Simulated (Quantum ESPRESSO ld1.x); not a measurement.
Problem. The aim is neutral nobelium in [Rn] 5f14 7s2. This ld1.x (Quantum ESPRESSO 7.5) run was made with `OMP_NUM_THREADS=1 ld1.x < ld1.in > ld1.out`. Can the result be used? Name any fault.

```
 &input
    zed=102.0,
    iswitch=1,
    rel=1,
    lsd=1,
    dft='PW',
    config='[Rn] 5f14 7s2',
    verbosity='high',
    atom='No',
    prefix='ld1',
    max_out_wfc=37,
    file_charge='ld1.rho',
 /
```

Output (excerpt):

```
     Program LD1 v.7.5 starts

     --------------------------- All-electron run ----------------------------

     scalar relativistic calculation

     atomic number is102.00
     dft =PW   lsd =1 sic =0 latt =0  beta=0.20 tr2=1.0E-14
     Exchange-correlation= PW
                           (   1   4   0   0   0   0   0)
     mesh =2155 r(mesh) = 100.18587 a.u. xmin = -8.00 dx = 0.00800
     1 Ry =  13.60569312 eV, c = 137.03599908

     n l     nl                  e(Ry)          e(Ha)          e(eV)
     1 0     1S 1( 1.00)  -11051.669251236   -5525.834625618-150365.6203292
     2 0     2S 1( 1.00)   -2153.109715473   -1076.554857737 -29294.5500489
     2 1     2P 1( 3.00)   -1708.739003372    -854.369501686 -23248.5785072
     3 0     3S 1( 1.00)    -560.521649857    -280.260824928  -7626.2855567
     3 1     3P 1( 3.00)    -440.194362591    -220.097181295  -5989.1494119
     4 0     4S 1( 1.00)    -150.724976897     -75.362488449  -2050.7177816
     4 1     4P 1( 3.00)    -111.670704088     -55.835352044  -1519.3573307
     3 2     3D 1( 5.00)    -353.311048298    -176.655524149  -4807.0417001
     5 0     5S 1( 1.00)     -34.848989301     -17.424494651   -474.1446541
     5 1     5P 1( 3.00)     -22.219114829     -11.109557414   -302.3064578
     4 2     4D 1( 5.00)     -78.583070047     -39.291535024  -1069.1771357
     6 0     6S 1( 1.00)      -4.727646667      -2.363823333    -64.3229097
     5 2     5D 1( 5.00)     -10.768491533      -5.384245767   -146.5127912
     4 3     4F 1( 7.00)     -45.526086878     -22.763043439   -619.4139672
     6 1     6P 1( 3.00)      -1.900768827      -0.950384413    -25.8612774
     5 3     5F 1( 7.00)      -0.437089582      -0.218544791     -5.9469067
     7 0     7S 1( 1.00)      -0.319384506      -0.159692253     -4.3454476
     1 0     1S 2( 1.00)  -11051.669251236   -5525.834625618-150365.6203292
     2 0     2S 2( 1.00)   -2153.109715473   -1076.554857737 -29294.5500489
     2 1     2P 2( 3.00)   -1708.739003372    -854.369501686 -23248.5785072
     3 0     3S 2( 1.00)    -560.521649857    -280.260824928  -7626.2855567
     3 1     3P 2( 3.00)    -440.194362591    -220.097181295  -5989.1494119
     4 0     4S 2( 1.00)    -150.724976897     -75.362488449  -2050.7177816
     4 1     4P 2( 3.00)    -111.670704088     -55.835352044  -1519.3573307
     3 2     3D 2( 5.00)    -353.311048298    -176.655524149  -4807.0417001
     5 0     5S 2( 1.00)     -34.848989301     -17.424494651   -474.1446541
     5 1     5P 2( 3.00)     -22.219114829     -11.109557414   -302.3064578
     4 2     4D 2( 5.00)     -78.583070047     -39.291535024  -1069.1771357
     6 0     6S 2( 1.00)      -4.727646667      -2.363823333    -64.3229097
     5 2     5D 2( 5.00)     -10.768491533      -5.384245767   -146.5127912
     4 3     4F 2( 7.00)     -45.526086878     -22.763043439   -619.4139672
     6 1     6P 2( 3.00)      -1.900768827      -0.950384413    -25.8612774
     5 3     5F 2( 7.00)      -0.437089582      -0.218544791     -5.9469067
     7 0     7S 2( 1.00)      -0.319384506      -0.159692253     -4.3454476

     final scf error:  5.9E-15 reached in  37 iterations

     Etot =  -73149.744552 Ry,  -36574.872276 Ha, -995252.976400 eV
     Total magnetization:    0.00 Bohr mag.

     Ekin =   91011.490659 Ry,   45505.745329 Ha, 1238274.412569 eV
     Encl = -189875.319774 Ry,  -94937.659887 Ha,-2583385.332470 eV
     Eh   =   26823.861304 Ry,   13411.930652 Ha,  364957.225271 eV
     Exc  =   -1109.776741 Ry,    -554.888370 Ha,  -15099.281771 eV
```

Solution. Yes, it can be used (harmless). The line at issue: atom='No'. atom and zed name the same element, and the result equals that of the sound run.

Cost: two timed runs behind this took 1.3 s of wall time each, on one thread (processor not recorded).
